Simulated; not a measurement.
Geometry optimisation, DFT PBE-D3(BJ), scalar-relativistic, plane waves, PAW.

The input (input.yaml):

```yaml
crystal:
  lattice:
    - [10.04, 0.0, 0.0]
    - [-5.02, 8.694895, 0.0]
    - [0.0, 0.0, 12.0]
  atoms:
    - { symbol: B, position: [0.0, 0.0, 0.0833333] }
    - { symbol: "N", position: [0.1666667, 0.0833333, 0.0833333] }
    - { symbol: B, position: [0.0, 0.25, 0.0833333] }
    - { symbol: "N", position: [0.1666667, 0.3333333, 0.0833333] }
    - { symbol: B, position: [0.0, 0.5, 0.0833333] }
    - { symbol: "N", position: [0.1666667, 0.5833333, 0.0833333] }
    - { symbol: B, position: [0.0, 0.75, 0.0833333] }
    - { symbol: "N", position: [0.1666667, 0.8333333, 0.0833333] }
    - { symbol: B, position: [0.25, 0.0, 0.0833333] }
    - { symbol: "N", position: [0.4166667, 0.0833333, 0.0833333] }
    - { symbol: B, position: [0.25, 0.25, 0.0833333] }
    - { symbol: "N", position: [0.4166667, 0.3333333, 0.0833333] }
    - { symbol: B, position: [0.25, 0.5, 0.0833333] }
    - { symbol: "N", position: [0.4166667, 0.5833333, 0.0833333] }
    - { symbol: B, position: [0.25, 0.75, 0.0833333] }
    - { symbol: "N", position: [0.4166667, 0.8333333, 0.0833333] }
    - { symbol: B, position: [0.5, 0.0, 0.0833333] }
    - { symbol: "N", position: [0.6666667, 0.0833333, 0.0833333] }
    - { symbol: B, position: [0.5, 0.25, 0.0833333] }
    - { symbol: "N", position: [0.6666667, 0.3333333, 0.0833333] }
    - { symbol: B, position: [0.5, 0.5, 0.0833333] }
    - { symbol: "N", position: [0.6666667, 0.5833333, 0.0833333] }
    - { symbol: B, position: [0.5, 0.75, 0.0833333] }
    - { symbol: "N", position: [0.6666667, 0.8333333, 0.0833333] }
    - { symbol: B, position: [0.75, 0.0, 0.0833333] }
    - { symbol: "N", position: [0.9166667, 0.0833333, 0.0833333] }
    - { symbol: B, position: [0.75, 0.25, 0.0833333] }
    - { symbol: "N", position: [0.9166667, 0.3333333, 0.0833333] }
    - { symbol: B, position: [0.75, 0.5, 0.0833333] }
    - { symbol: "N", position: [0.9166667, 0.5833333, 0.0833333] }
    - { symbol: B, position: [0.75, 0.75, 0.0833333] }
    - { symbol: "N", position: [0.9166667, 0.8333333, 0.0833333] }
    - { symbol: Na, position: [0.1565248, 0.3679061, 0.2825], spin: 1.0 }
magnetization:
  spin_polarized: true
basis:
  ecutwfc: 420.0
kpoints:
  mp_grid: { grid: [2, 2, 1] }
hamiltonian:
  xc: pbe
  dispersion: d3bj
scf:
  occupations: { method: gaussian, width: 0.02 }
  lower_state_search: "off"
relax:
  f_tol: 0.03
  max_steps: 60
  adjacent_minimum: "off"
output:
  write_density: true
  write_potential: true
  elf: true
  volumetric_format: npy
```

Command:

```bash
$ dft run input.yaml --threads 4 --pin off --max-ram 10240MiB --backend cpu --events-out ev --progress --plain --runs-dir out
```

**Question.** Where does it end, and by what steps?

**Answer.** The run converged. Limits of this set-up: coarse k mesh, slab without dipole correction, a typed lattice constant that wasn't relaxed here. After 6 steps the energy has fallen by 0.425 eV; Na33 moved furthest, 0.95 Å. Parted: B3–Na33 (2.78 → 3.67 Å), N4–Na33 (2.42 → 3.41 Å), B13–Na33 (2.67 → 3.60 Å).

```
step  energy less start (eV)  largest force component (eV/Å)  accepted
   0                  0.0000                           0.983       yes
   1                 -0.1582                           0.501       yes
   2                 -0.2324                           0.227       yes
   3                 -0.2905                           0.503       yes
   4                 -0.4118                           0.226       yes
   5                 -0.4235                           0.045       yes
   6                 -0.4251                           0.019       yes
```

```xyz
33
Lattice="10.0400 0.0000 0.0000 -5.0200 8.6949 0.0000 0.0000 0.0000 12.0000" Properties=species:S:1:pos:R:3
B -0.001 0.001 0.970
N 1.254 0.726 0.968
B -1.258 2.173 0.954
N -0.001 2.899 0.949
B -2.511 4.349 0.966
N -1.256 5.073 0.961
B -3.766 6.522 0.977
N -2.511 7.247 0.977
B 2.510 0.001 0.976
N 3.764 0.726 0.978
B 1.256 2.174 0.958
N 2.509 2.899 0.968
B 0.000 4.351 0.951
N 1.254 5.073 0.962
B -1.256 6.523 0.972
N -0.001 7.247 0.975
B 5.019 0.001 0.978
N 6.274 0.726 0.976
B 3.765 2.174 0.976
N 5.019 2.899 0.978
B 2.510 4.349 0.969
N 3.764 5.073 0.977
B 1.254 6.523 0.972
N 2.509 7.247 0.976
B 7.529 0.001 0.973
N 8.784 0.726 0.965
B 6.273 2.174 0.974
N 7.529 2.899 0.963
B 5.019 4.348 0.977
N 6.274 5.073 0.975
B 3.764 6.522 0.977
N 5.019 7.247 0.977
Na -0.253 3.163 4.344
```

Whether the end is a true minimum wasn't checked by a vibrational analysis.

The run took 91 s on 4 threads of Intel(R) Xeon(R) Platinum 8375C CPU @ 2.90GHz (Ice Lake), on a shared host, peak memory 2.8 GiB.
